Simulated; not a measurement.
Consider the redistribution: `[OH][Mg][Cl]` + `C[NH][GeH2][CH3]` → `[CH3][Mg][Cl]` + `C[NH][GeH2][OH]`.

Isolated molecules relaxed with PBE0-D4/def2-TZVP; ΔE leaves out vibrations. CBS: MP2 limit from def2 TZ/QZ plus the TZ coupled-cluster correction, frozen cores. For Ge, Mg outer-core shells are correlated without core-valence functions, which leaves a few kJ/mol of doubt a bond. Scalar relativity is left out up to krypton. Each species was taken in one conformer, which may not be the lowest.

`[OH][Mg][Cl]`:

```xyz
4

O    -0.328   -0.085    1.138
Mg    0.149   -0.009   -0.543
Cl    0.737    0.031   -2.639
H    -0.558    0.063    2.044
```

`C[NH][GeH2][CH3]`:

```xyz
13

C    -1.082   -1.531   -0.250
N    -0.105   -1.123    0.739
Ge    0.283    0.669    0.910
C     0.901    1.505   -0.749
H    -1.355   -2.581   -0.106
H    -1.998   -0.947   -0.121
H    -0.762   -1.412   -1.296
H     0.716   -1.710    0.722
H     1.365    0.772    2.001
H    -1.024    1.350    1.365
H     0.149    1.396   -1.533
H     1.828    1.040   -1.089
H     1.083    2.570   -0.593
```

`[CH3][Mg][Cl]`:

```xyz
6

C     0.228   -0.808   -0.156
Mg   -0.324    1.147    0.222
Cl   -0.910    3.221    0.623
H    -0.641   -1.471   -0.188
H     0.903   -1.190    0.616
H     0.745   -0.899   -1.116
```

`C[NH][GeH2][OH]`:

Z-matrix (Å, degrees):
```
C
N 1 1.449
H 1 1.098 2 114.2
H 1 1.094 2 110.5 3 122.1
H 1 1.093 2 109.5 3 -120.3
Ge 2 1.821 1 121.2 3 77.8
H 2 1.008 1 113.1 3 -65.7
O 6 1.790 2 114.3 1 -58.2
H 6 1.531 2 108.6 1 55.4
H 6 1.539 2 106.4 1 -179.4
H 8 0.959 6 112.9 2 -68.7
```

| species | MP2/def2-TZVPP energy (Eh) |
| --- | --- |
| `[OH][Mg][Cl]` | -735.35873 |
| `C[NH][GeH2][CH3]` | -2211.68532 |
| `[CH3][Mg][Cl]` | -699.39630 |
| `C[NH][GeH2][OH]` | -2247.61825 |

Work out ΔE.

ΔE = (-699.39630) + (-2247.61825) − (-735.35873) − (-2211.68532) = 0.02950 Eh = +77.5 kJ/mol. CCSD(T)/CBS gives +76.1 kJ/mol.

Largest T1 diagnostic among the species: 0.011.

From PBE to PBE0 (25 % exact exchange), in def2-TZVPP and without D4, ΔE moves by +5.7 kJ/mol.

Wall-clock times of runs on species here (4 to 13 atoms): PBE0-D4/def2-TZVPP single point (4 runs), 0.65 to 3.5 s each; PBE0-D4/def2-TZVP relaxation (4 runs), 2.9 to 33 s each; PBE0-D4/def2-TZVP vibrational analysis (3 runs), 8.5 s to 3.3 min each; CCSD(T)/def2-TZVPP single point (4 runs), 2.3 s to 4.8 min each. They ran on 4 threads of Arm Neoverse V1 or Arm Neoverse V2. The hosts were shared, so the times are rough. The program was a development build.
